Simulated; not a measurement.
A nudged elastic band was laid between two geometries of CH$_{4}$ClNOSi (9 atoms, charge 0, multiplicity 1).

Computed with RKS BLYP/cc-pVDZ.

* movable images: 5
* climbing image: yes
* spring: 5.0 eV/Å²
* optimiser: quadratic models (default)
* start path: through a guess of the saddle point
* force threshold: 0.05 eV/Å
* iteration limit: 60
* end points: relaxed

Image 0:

```xyz
9
Properties=species:S:1:pos:R:3
N 0.881 0.916 -1.160
Si 0.108 -0.348 -0.263
Cl 0.809 -2.170 -1.036
C -0.558 -0.252 1.435
O -1.524 -0.228 0.205
H 0.402 1.823 -1.202
H 1.288 0.675 -2.068
H -0.610 0.690 2.013
H -0.708 -1.153 2.059
```

Image 6:

```xyz
9
Properties=species:S:1:pos:R:3
N 0.703 0.910 -1.080
Si 0.246 -0.408 -0.061
Cl 0.318 -2.138 -1.289
C 0.049 -0.084 1.717
O -1.473 -0.363 0.542
H 1.112 1.748 -0.658
H 1.010 0.761 -2.043
H -1.827 0.553 0.541
H -0.050 -1.025 2.312
```

(1) What changes between the two ends?

(2) Give the energies along the band, and the barrier.

(3) What is the geometry of the highest image?

(4) What are the harmonic wavenumbers there?

## Answers

(1) Bonds broken: C4–O5, C4–H8. Bonds formed: O5–H8.

(2) The run converged. The highest image is number 4 of 0 to 6, 2.49 eV above the first end and 0.41 eV above the last; the last end lies 2.08 eV above the first. A vibrational analysis at the climbing image gives one clearly imaginary mode, 1215i cm⁻¹: a first-order saddle point. The orbitals stay closed-shell, which can raise the energy where a bond breaks towards radicals; this wasn't checked here.

| image | path coordinate (Å) | energy (eV) | C4–O5 (Å) | C4–H8 (Å) | O5–H8 (Å) |
| --- | --- | --- | --- | --- | --- |
| 0 | 0.00 | 0.00 | 1.56 | 1.11 | 2.22 |
| 1 | 0.50 | 0.01 | 1.56 | 1.11 | 2.21 |
| 2 | 1.01 | 0.26 | 1.61 | 1.09 | 2.07 |
| 3 | 1.51 | 1.42 | 1.87 | 1.11 | 1.68 |
| 4 | 2.02 | 2.49 | 2.01 | 1.41 | 1.15 |
| 5 | 2.59 | 2.20 | 2.05 | 2.02 | 0.98 |
| 6 | 3.16 | 2.08 | 1.94 | 2.30 | 0.98 |

(3) 
```xyz
9
Properties=species:S:1:pos:R:3:forces:R:3
N 0.974 0.852 -1.087 0.00 0.00 0.00
Si 0.125 -0.333 -0.161 0.00 0.00 0.00
Cl 0.429 -2.172 -1.120 0.00 0.00 0.00
C -0.156 -0.110 1.645 0.00 0.00 0.00
O -1.586 -0.210 0.237 0.00 0.00 0.00
H 0.874 1.836 -0.817 0.00 0.00 0.00
H 1.040 0.747 -2.104 0.00 0.00 0.00
H -1.377 0.415 1.185 0.00 0.00 0.00
H -0.234 -1.072 2.204 0.00 0.00 0.00
```

(4) 1215i, 154, 203, 231, 263, 302, 370, 426, 485, 689, 730, 738, 850, 899, 934, 1026, 1496, 2048, 2976, 3436, 3534 cm⁻¹.

The run took 4.5 min on 2 threads of Arm Neoverse N1, on a shared host, peak memory 0.15 GiB.
